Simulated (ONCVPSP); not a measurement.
# Configuration tests for americium (Am) (ONCV)

ONCVPSP 4.0.1 input, shortened (lines: element, Z, core and valence counts, functional; n l f; lmax; l rc ep ncon nbas qcut; lloc lpopt rc5 dvloc0; l nproj debl; icmod fcfact rcfact), PBE, scalar-relativistic:

```
  Am 95.00   13    5        4      upf
    1    0    2.00
    2    0    2.00
    2    1    6.00
    3    0    2.00
    3    1    6.00
    3    2   10.00
    4    0    2.00
    4    1    6.00
    4    2   10.00
    4    3   14.00
    5    0    2.00
    5    1    6.00
    5    2   10.00
    5    3    6.00
    6    0    2.00
    6    1    6.00
    6    2    1.00
    7    0    2.00
    3
    0    2.50    0.00    3    7    3.70
    1    2.70    0.00    4    8    5.80
    2    3.60    0.00    4    9    4.20
    3    1.25    0.00    3    7   10.10
    4    5    0.85    6.00
    0    2    3.90
    1    3    0.70
    2    1    1.80
    3    2    0.50
    3    6.00    1.50
```

In the p channel the program set the typed energies aside and used -0.931, 0.250, 0.950 Ha.

Energies are relative to the spin-unpolarised reference configuration 5f6 6s2 6p6 6d1 7s2; without spin polarisation the order of configurations can differ from experiment.

| valence configuration | charge | ΔE all-electron (eV) | error AE − PS (meV) |
| --- | --- | --- | --- |
| 5f7 6s2 6p6 6d0 7s2 | 0 | -2.649 | -52 |
| 5f7 6s2 6p6 6d0 7s1 | +1 | 3.743 | -47 |
| 5f7 6s2 6p6 6d0.5 7s1.5 | 0 | -1.295 | -36 |

Problem. What are ΔE and the potential's error for 5f7 6s2 6p6 6d0 7s0?

Solution. ΔE = 15.619 eV all-electron; the error (AE − PS) is -40 meV.

Note: ghosts flagged at negative energy: s at -376.8 eV, p at -143.2 eV, d at -87.1 eV; no localised positive-energy state flagged. A true bound ghost makes a file unfit for plane-wave use.

The ONCVPSP run behind this took 10 s on one thread (processor not recorded).
